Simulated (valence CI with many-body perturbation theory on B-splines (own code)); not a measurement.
The numbers below are computed, except where a source is named.
# Run record, Db⁸³⁺

Level of theory: valence CI with perturbative core correlation (CI+MBPT): four valence electrons over a frozen Dirac-Fock core [Ar], a basis of 6 s, 6 p, 5 d, 5 f, 1 g functions for each j, with the one-electron correlation potential Σ1 (screened to all orders), the two-electron term Σ2, the three-electron term Σ3, Breit, model QED; selected single and double excitations, second order for the rest, scaled by the run's own slope (own B-spline code, finite nucleus).

Command, and the settings that its task file holds:

```sh
python run_cv.py task.json out
```

```
atom Db  Z=105  mass_number=268  rms_radius_fm=5.9599
core [Ar]
valence 3d4
avg = 1
basis = S
breit = 1
cap = 10000
capref = 1200
cscale = 1
de = 0.0
dress = 0
eps = 2e-08
extrap = 1
h = 0.27
hh = 1
l2 = 3
lcore = 6
maxit = 2
n2 = 5
natural = 1
nlev = 21
nno = [3, 3, 3, 3, 1]
nroot = 26
nsp = [3, 3, 2, 2, 0]
pt2 = 1
qed = 1
rpa = 1
s1 = 1
s2 = 1
s3 = 1
screen = 1
tol = 2e-05
whole = 1
```

It took 19 s on 1 thread of Intel(R) Xeon(R) Platinum 8259CL CPU @ 2.50GHz (Skylake/Cascade Lake) (shared host).

Log. The first blocks belong to the next ion, which gives the ionisation energy. Fields: 2J, parity (1 odd), roots, reference size, generating configurations, candidates as configurations/state functions, variational space P, stored matrix elements, Davidson steps; e2 is the range of second-order energies in hartree. The first line gives the box (bohr), its intervals, the orbitals and the steps of their self-consistent field. Window is the range of levels sought, series limit the energy at which the first omitted orbital would enter, core excitation an estimate of the first excitation out of the core, left out the lowest levels not solved, and shifts from estimates the range by which levels moved from their first estimate, all in cm⁻¹.

```
rmax 1.4 intervals 53 orbitals 40 references ['3d4', '3d3 4s', '3d3 4p'] scf 2 t 0.9
2J=3 par=0 roots 2 ref 27 generators 2 cand 795/1922 P 424/999 nnz 0 it 0
2J=3 par=0 roots 2 ref 27 generators 3 cand 387/950 P 685/1696 nnz 0 it 2
   second order: generators 4 cand 126/253 e2 -0.00000 -0.00000
reference levels 556, estimated 5, window 3142656 1/cm; series limit 63847119, core excitation 3928320
2J=0 par=0 roots 1 ref 17 generators 2 cand 821/1658 P 400/572 nnz 0 it 0
2J=0 par=0 roots 1 ref 17 generators 2 cand 758/1496 P 481/778 nnz 0 it 0
   second order: generators 3 cand 1059/2151 e2 -0.00001 -0.00001
2J=2 par=0 roots 1 ref 36 generators 1 cand 377/1862 P 574/2753 nnz 2.5e+06 it 2
2J=2 par=0 roots 1 ref 36 generators 3 cand 628/2653 P 714/3457 nnz 3.5e+06 it 2
   second order: generators 3 cand 488/1949 e2 -0.00000 -0.00000
2J=8 par=0 roots 1 ref 42 generators 1 cand 337/2652 P 579/3528 nnz 4e+06 it 2
2J=8 par=0 roots 1 ref 42 generators 3 cand 604/4054 P 712/4524 nnz 6.1e+06 it 2
   second order: generators 3 cand 471/3058 e2 -0.00001 -0.00001
2J=4 par=0 roots 1 ref 51 generators 2 cand 803/5217 P 562/3568 nnz 3.9e+06 it 2
2J=4 par=0 roots 1 ref 51 generators 3 cand 672/4199 P 736/4925 nnz 7e+06 it 2
   second order: generators 3 cand 498/2842 e2 -0.00001 -0.00001
2J=6 par=0 roots 1 ref 49 generators 2 cand 807/5717 P 523/3553 nnz 4e+06 it 2
2J=6 par=0 roots 1 ref 49 generators 3 cand 681/4705 P 704/4979 nnz 7.7e+06 it 2
   second order: generators 3 cand 500/3279 e2 -0.00001 -0.00001
left out: unestimated 5912305, estimated none, shifts from estimates -92 to 0
operators 1.6
```

The Davidson iterations stopped at their limit. The settings are bad on purpose, so the numbers may not be properties of the ion.

The last digits are not significant, and no measured levels were compared; by estimate large intervals hold to a few tenths of a per cent, small ones and those within an open d or f shell to about a per cent. The list stops below the first excitations out of the core. Only levels of the ground parity were solved; by the run's estimate the other parity begins above the list, which can be wrong where configurations are misplaced.

```yaml
Valence_energy: -1818.14 hartree
Ionisation_energy: "12037 eV (NIST: 12040 ± 190 eV (theoretical))"
Reference_configurations_for_the_orbitals: 3d4, 3d3 4s, 3d3 4p
Radial_orbitals: 40
Box_radius: 1.364 bohr
Largest_variational_space: 4979
Lowest_levels: (3d3/2^4) J=0 0.00, (3d3/2^3 3d5/2) J=1 360.96, (3d3/2^3 3d5/2) J=4 376.07, (3d3/2^3 3d5/2) J=2 385.71 eV
```

Levels are named by their leading jj configuration (3d3/2^4 stands for four electrons in 3d with j = 3/2), which in mixed levels can hold well under half, so a name can repeat and another be missing.
